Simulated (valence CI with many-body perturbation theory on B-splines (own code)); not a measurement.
# Th⁸⁴⁺: calculated level list

Level of theory: relativistic CI+MBPT: four valence electrons over a frozen Dirac-Fock core [He], a basis of 11 s, 11 p, 9 d, 7 f, 5 g, 2 h, 1 i functions for each j, with the one-electron correlation potential Σ1, the two-electron term Σ2, the three-electron term Σ3, Breit, model QED; selected CI, second order for the rest (own B-spline code, finite nucleus).

The last digits are not significant, and no measured levels were compared; by estimate large intervals hold to a few tenths of a per cent, small ones and those within an open d or f shell to about a per cent. Among the levels kept, up to 310 cm⁻¹ of a level comes from second order outside the variational space, and about a tenth of that is noise between levels of different J, which matters for small intervals.

Levels 1 to 45 of 98, with energies above the lowest level, (2s^2 2p1/2^2) J=0. "Leading %" is the weight of the configuration and term that name the level; weights of strongly mixed levels are sums over their largest components and can fall short. In the jj column 3d3/2^4 stands for four electrons in 3d with j = 3/2.

```csv
No.,Configuration,Term,J,E (Ry),Leading %,g,Leading jj
1,2s²2p²,³P,0,0.0,68,,2s^2 2p1/2^2 (100 %)
2,2s²2p²,³P,1,263.1,100,1.452,2s^2 2p1/2 2p3/2 (100 %)
3,2s²2p²,¹D,2,264.3,66,1.109,2s^2 2p1/2 2p3/2 (100 %)
4,2s2p³,³P°,2,294.3,49,1.455,2s 2p1/2^2 2p3/2 (100 %)
5,2s2p³,¹P°,1,302.8,32,1.107,2s 2p1/2^2 2p3/2 (100 %)
6,2s²2p²,³P,2,530.7,66,1.276,2s^2 2p3/2^2 (99 %)
7,2s²2p²,¹S,0,537.0,67,,2s^2 2p3/2^2 (99 %)
8,2s2p³,⁵S°,2,554.9,51,1.530,2s 2p1/2 2p3/2^2 (100 %)
9,2s2p³,³D°,3,558.3,100,1.271,2s 2p1/2 2p3/2^2 (100 %)
10,2s2p³,³P°,0,565.2,100,,2s 2p1/2 2p3/2^2 (100 %)
11,2s2p³,³S°,1,567.3,54,1.288,2s 2p1/2 2p3/2^2 (100 %)
12,2s2p³,¹D°,2,567.7,74,1.023,2s 2p1/2 2p3/2^2 (100 %)
13,2s2p³,³P°,1,568.2,65,1.259,2s 2p1/2 2p3/2^2 (100 %)
14,2p⁴,³P,2,600.7,67,1.283,2p1/2^2 2p3/2^2 (99 %)
15,2p⁴,¹S,0,607.0,65,,2p1/2^2 2p3/2^2 (99 %)
16,2s2p³,³P°,2,828.4,50,1.426,2s 2p3/2^3 (100 %)
17,2s2p³,¹P°,1,836.8,35,1.128,2s 2p3/2^3 (100 %)
18,2p⁴,³P,1,865.9,100,1.453,2p1/2 2p3/2^3 (100 %)
19,2p⁴,¹D,2,867.2,67,1.103,2p1/2 2p3/2^3 (100 %)
20,2p⁴,³P,0,1136.8,66,,2p3/2^4 (100 %)
21,2s²2p3s,³P°,0,1231.8,100,,2s^2 2p1/2 3s (100 %)
22,2s²2p3s,³P°,1,1232.0,67,1.279,2s^2 2p1/2 3s (100 %)
23,2s²2p3p,³D,1,1240.7,74,0.611,2s^2 2p1/2 3p1/2 (100 %)
24,2s²2p3p,³P,0,1245.8,67,,2s^2 2p1/2 3p1/2 (99 %)
25,2s2p²3s,⁵P,1,1260.8,39,1.965,2s 2p1/2^2 3s (100 %)
26,2s2p²3s,³P,0,1264.8,67,,2s 2p1/2^2 3s (99 %)
27,2s2p²3p,³P°,1,1270.6,33,1.298,2s 2p1/2^2 3p1/2 (100 %)
28,2s2p²3p,³P°,0,1270.8,54,,2s 2p1/2^2 3p1/2 (100 %)
29,2s²2p3p,³D,2,1320.7,51,1.130,2s^2 2p1/2 3p3/2 (100 %)
30,2s²2p3p,³P,1,1320.8,49,1.491,2s^2 2p1/2 3p3/2 (100 %)
31,2s²2p3d,³F°,2,1326.7,75,0.728,2s^2 2p1/2 3d3/2 (100 %)
32,2s²2p3d,³D°,1,1328.8,50,0.823,2s^2 2p1/2 3d3/2 (100 %)
33,2s²2p3d,³P°,2,1346.6,43,1.295,2s^2 2p1/2 3d5/2 (90 %)
34,2s²2p3d,³F°,3,1347.1,45,1.080,2s^2 2p1/2 3d5/2 (100 %)
35,2s2p²3p,³P°,2,1350.2,35,1.455,2s 2p1/2^2 3p3/2 (90 %)
36,2s2p²3p,³D°,1,1350.5,29,1.146,2s 2p1/2^2 3p3/2 (100 %)
37,2s2p²3d,³D,1,1356.0,48,0.478,2s 2p1/2^2 3d3/2 (100 %)
38,2s2p²3d,³D,2,1356.4,30,1.079,2s 2p1/2^2 3d3/2 (100 %)
39,2s2p²3d,³D,3,1375.6,40,1.309,2s 2p1/2^2 3d5/2 (100 %)
40,2s2p²3d,³D,2,1377.1,26,1.041,2s 2p1/2^2 3d5/2 (100 %)
41,2s²2p3s,³P°,2,1500.8,99,1.451,2s^2 2p3/2 3s (99 %)
42,2s²2p3s,¹P°,1,1501.7,66,1.105,2s^2 2p3/2 3s (99 %)
43,2s²2p3p,³P,1,1511.7,50,1.435,2s^2 2p3/2 3p1/2 (98 %)
44,2s²2p3p,³D,2,1511.8,48,1.122,2s^2 2p3/2 3p1/2 (98 %)
45,2s2p²3s,⁵P,2,1521.6,83,1.699,2s 2p1/2 2p3/2 3s (99 %)
```

The ionisation energy to 2s²2p ²P°1/2 of the next ion comes out as 29414 eV (NIST: 29410 ± 200 eV (theoretical)). All 98 levels together are meant to be complete up to 1625.8 Ry.

Run time: the run behind this took 2.7 min of wall time on one thread of AMD EPYC 9R45 (Zen 5). The host was shared, so the time is rough.
